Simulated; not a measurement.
`B[SiH](F)F` + `N=CO` → `BN=CO` + `F[SiH2]F`  (cleavage of the B–Si bond)

Computed with an electronic-structure code on PBE0-D4/def2-TZVP structures; ΔE is electronic, products minus reactants. CCSD(T)/CBS adds triple-zeta CCSD(T) − MP2 to the extrapolated MP2 energy (def2 sets, frozen cores). This one scheme is used for every species. DFT in def2-TZVPP. B3LYP here is the variant with VWN-RPA as its local correlation; programs differ in this. HSE06 is defined as in plane-wave codes. Each species was taken in one conformer, which may not be the lowest.

`B[SiH](F)F`:

Z-matrix (Å, degrees):
```
Si
F 1 1.594
F 1 1.594 2 106.1
B 1 2.012 2 111.5 3 121.5
H 1 1.486 2 107.5 3 -114.7
H 4 1.194 1 120.9 2 -150.9
H 4 1.194 1 120.9 2 32.7
```

`N=CO`:

Cartesian coordinates in Å:
```
N 0.229 -0.298 0.967
C -0.220 0.193 -0.101
O 0.301 -0.104 -1.295
H -0.287 0.039 1.773
H -1.051 0.893 -0.211
H 1.028 -0.723 -1.133
```

`BN=CO`:

Cartesian coordinates in Å:
```
B -0.687 1.385 0.061
N -0.268 0.090 0.053
C 0.077 -1.099 0.055
O 1.319 -1.550 -0.189
H -0.638 2.010 1.082
H -1.087 1.877 -0.957
H -0.602 -1.927 0.258
H 1.886 -0.787 -0.363
```

`F[SiH2]F`:

Z-matrix (Å, degrees):
```
Si
F 1 1.586
F 1 1.586 2 108.0
H 1 1.474 2 108.5 3 117.4
H 1 1.474 2 108.5 3 -117.4
```

| level | ΔE (kJ/mol) | difference from CCSD(T)/CBS |
| --- | --- | --- |
| LDA (SPW92) | -165.0 | -28.7 |
| PBE-D4 | -147.6 | -11.3 |
| revPBE-D4 | -142.9 | -6.6 |
| BLYP-D4 | -152.2 | -15.9 |
| B97M-V | -141.3 | -5.0 |
| B3LYP-D4 | -148.2 | -11.9 |
| r2SCAN0-D4 | -144.4 | -8.1 |
| HSE06-D4 | -142.1 | -5.8 |
| BHLYP-D4 | -141.9 | -5.6 |
| CAM-B3LYP-D4 | -147.7 | -11.4 |
| ωB97X-V | -134.1 | 2.2 |
| ωB97M-V | -142.3 | -6.0 |
| B2PLYP | -146.8 | -10.5 |
| revPBE | -142.5 | -6.2 |
| BLYP | -153.1 | -16.8 |
| r2SCAN | -148.4 | -12.1 |
| PBE0 | -141.9 | -5.6 |
| B3LYP | -149.1 | -12.8 |
| r2SCANh | -146.8 | -10.5 |
| r2SCAN0 | -144.4 | -8.1 |
| HSE06 | -142.5 | -6.2 |
| BHLYP | -143.1 | -6.8 |
| CAM-B3LYP | -148.1 | -11.8 |
| LC-ωPBE | -136.2 | 0.1 |
| RPA@PBE/def2-TZVPP | -131.0 | 5.3 |
| HF/def2-SVP | -137.6 | -1.3 |
| MP2/def2-SVP | -159.6 | -23.3 |
| CCSD/def2-SVP | -148.5 | -12.2 |
| CCSD(T)/def2-SVP | -152.3 | -16.0 |
| HF/def2-TZVPP | -128.0 | 8.3 |
| MP2/def2-TZVPP | -146.1 | -9.8 |
| SCS-MP2/def2-TZVPP | -141.3 | -5.0 |
| CCSD/def2-TZVPP | -133.6 | 2.7 |
| CCSD(T)/def2-TZVPP | -136.9 | -0.6 |
| HF/def2-QZVPP | -128.4 | 7.9 |
| MP2/def2-QZVPP | -145.9 | -9.6 |
| SCS-MP2/def2-QZVPP | -141.0 | -4.7 |
| HF/CBS(def2) | -128.5 | 7.8 |
| MP2/CBS(def2) | -145.5 | -9.2 |
| CCSD/CBS(def2) | -133.0 | 3.3 |
| CCSD(T)/CBS | -136.3 | 0 |

Largest T1 diagnostic among the species: 0.015.

From BLYP to BHLYP (50 % exact exchange), in def2-TZVPP and without D4, ΔE moves by +10.0 kJ/mol. In def2-TZVPP, CCSD(T) changes the Hartree–Fock value by −8.9 kJ/mol (the triples alone add −3.3 kJ/mol) and MP2 changes it by −18.1 kJ/mol. Leaving LDA and LC-ωPBE aside and taking each functional with its dispersion term where it has one, the values spread over 18.2 kJ/mol, from BLYP-D4 to ωB97X-V. LDA lies −17.0 kJ/mol from PBE without D4.

CCSD(T)/CBS has its own doubt, a few kJ/mol and more with outer-core shells, so smaller differences from it don't rank the levels.

Wall-clock times of runs on species here (5 to 8 atoms): revPBE-D4/def2-TZVPP single point (4 runs), 0.45 to 2.5 s each; PBE0-D4/def2-TZVPP single point (4 runs), 0.6 to 3.5 s each; CAM-B3LYP-D4/def2-TZVPP single point (4 runs), 0.65 to 3.9 s each; wB97X-V/def2-TZVPP single point (4 runs), 1.4 to 11 s each; PBE0-D4/def2-TZVP relaxation (4 runs), 2.6 to 40 s each; CCSD(T)/def2-QZVPP single point (2 runs), 11 s to 9.2 min each. They ran on 2 to 4 threads of various Arm Neoverse processors. The hosts were shared, and the program was a development build.
